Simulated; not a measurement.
Reaction (hydrogenolysis of a Ga–S bond): `[CH3][Ga]([SiH3])[SH]` + H₂ → `[CH3][GaH][SiH3]` + H₂S

Gas-phase electronic energies from the program, PBE0-D4/def2-TZVP geometries. CBS: MP2 limit from def2 TZ/QZ plus the TZ coupled-cluster correction, frozen cores. This one scheme is used for every species. Functionals use def2-TZVPP. For Ga outer-core shells are correlated without core-valence functions, which leaves a few kJ/mol of doubt a bond. Scalar relativity is left out up to krypton. Each species was taken in one conformer, which may not be the lowest.

**Question.** Is it downhill or uphill in electronic energy at CCSD(T)/CBS, and by how much? (Estimate.)

**Answer.** The calculation gave: Uphill: ΔE = +95.4 kJ/mol.

**Question.** What do these levels give: ωB97X-V, PBE, SCS-MP2/def2-TZVPP, CCSD/def2-TZVPP, CCSD(T)/def2-TZVPP, MP2/CBS(def2)? (An estimate is asked.)

**Answer.** The calculation gave: ωB97X-V 87.2, PBE 90.6, SCS-MP2/def2-TZVPP 93.2, CCSD/def2-TZVPP 85.6, CCSD(T)/def2-TZVPP 91.5, MP2/CBS(def2) 105.6 kJ/mol.

Largest T1 diagnostic among the species: 0.013.

The D4 term adds +9.8 kJ/mol with B3LYP and +5.5 kJ/mol with PBE0; it sums over pairs of atoms, weighted by their polarisabilities, and B3LYP, whose exchange is more repulsive, gets the larger term. In def2-TZVPP, CCSD(T) changes the Hartree–Fock value by +19.6 kJ/mol (the triples alone add +5.9 kJ/mol) and MP2 changes it by +29.8 kJ/mol.

B3LYP here is the variant with VWN-RPA as its local correlation; programs differ in this.

Wall times of runs on species here (2 to 11 atoms): PBE0-D4/def2-TZVPP single point (4 runs), 0.05 to 4.9 s each; CCSD(T)/def2-TZVPP single point (4 runs), 0.1 s to 2.3 min each. They ran on 2 to 4 threads of Arm Neoverse V2 (where recorded). Some hosts were shared, so the times are rough. The program was a development build.
